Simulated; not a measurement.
U+, configuration [Rn] 5f3 7s2. All-electron calculation, scalar-relativistic Kohn-Sham, PBE, spin-unpolarised, spherical densities, point nucleus. Program: a radial shooting solver on a logarithmic mesh with Libxc functionals.

Normalised radial functions P(r) = r R(r), r in bohr:

```
   r/bohr * 7p (the largest magnitude, 0.502, reaches the edge; | marks zero)
0.0005463                             *
0.0007584                             *
 0.001044                             *
  0.00145                             *
 0.002013                             *
 0.002772                             *
 0.003848                             *
 0.005341                             |*
 0.007415                             |*
  0.01021                             |*
  0.01418                             | *
  0.01968                             |  *
   0.0271                             |  *
  0.03762                             |  *
  0.05222                             |*
  0.07191                           * |
  0.09983                         *   |
   0.1386                          *  |
   0.1924                             | *
   0.2649                             |     *
   0.3678                             |*
   0.5105                      *      |
   0.7031                      *      |
    0.976                             |    *
    1.355                             |             *
    1.866                             |       *
     2.59                   *         |
    3.596   *                         |
    4.991  *                          |
    6.874             *               |
    9.542                        *    |
    13.25                            *|
```

7p (empty): eigenvalue -5.742 eV, 5 radial nodes at r = 0.0595, 0.169, 0.388, 0.866, 2.17 bohr, <r> = 4.88 bohr, 90 % of the charge inside 7.02 bohr.

Time and hardware: the calculation behind this took 0.22 s of wall time on one thread (processor not recorded).
